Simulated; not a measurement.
Basis sets compared for SnEtMe3 (C₅H₁₄Sn). Charge 0, multiplicity 1. Geometry r2SCAN-D4/def2-SVP. The program on 4 threads of Arm Neoverse V2 on a shared host; times are rough, and most runs start from earlier orbitals.

Cartesian coordinates in Å:
```
C 0.802 1.522 -0.333
C 0.341 2.426 0.810
C 0.658 -1.442 1.598
C 0.599 -1.647 -1.937
C -2.189 -0.356 -0.172
Sn -0.027 -0.486 -0.220
H 0.517 1.947 -1.311
H 1.902 1.431 -0.344
H 0.771 3.440 0.737
H -0.756 2.541 0.822
H 0.634 2.022 1.794
H 0.235 -2.455 1.682
H 0.344 -0.861 2.479
H 1.756 -1.520 1.604
H 0.192 -2.668 -1.880
H 1.697 -1.710 -1.977
H 0.241 -1.179 -2.867
H -2.634 -1.363 -0.180
H -2.563 0.199 -1.046
H -2.521 0.162 0.741
```

In the def2 sets Sn takes a core potential; there is no spin–orbit coupling.

Binding counts from free atoms (C triplet, Sn triplet, H doublet) in the same basis, without a counterpoise term.

```tsv
level	functions	energy (Eh)	HOMO (eV)	LUMO (eV)	binding per atom (eV)	wall time
PBE-D4/def2-SVP	166	-412.8109	-5.95	0.24	3.85	1.9 s
PBE0-D4/def2-SVP	166	-412.8710	-7.15	1.10	3.82	2.6 s
```

Task: Estimate the rows for PBE-D4/def2-TZVP (with forces), PBE0-D4/def2-TZVP.

Result: 
```json
{"level": "PBE-D4/def2-TZVP (with forces)", "functions": "289", "energy (Eh)": "-413.0464", "HOMO (eV)": "-6.03", "LUMO (eV)": "-0.25", "binding per atom (eV)": "3.84", "wall time": "4.1 s"}
{"level": "PBE0-D4/def2-TZVP", "functions": "289", "energy (Eh)": "-413.0975", "HOMO (eV)": "-7.18", "LUMO (eV)": "0.55", "binding per atom (eV)": "3.81", "wall time": "5.5 s"}
```
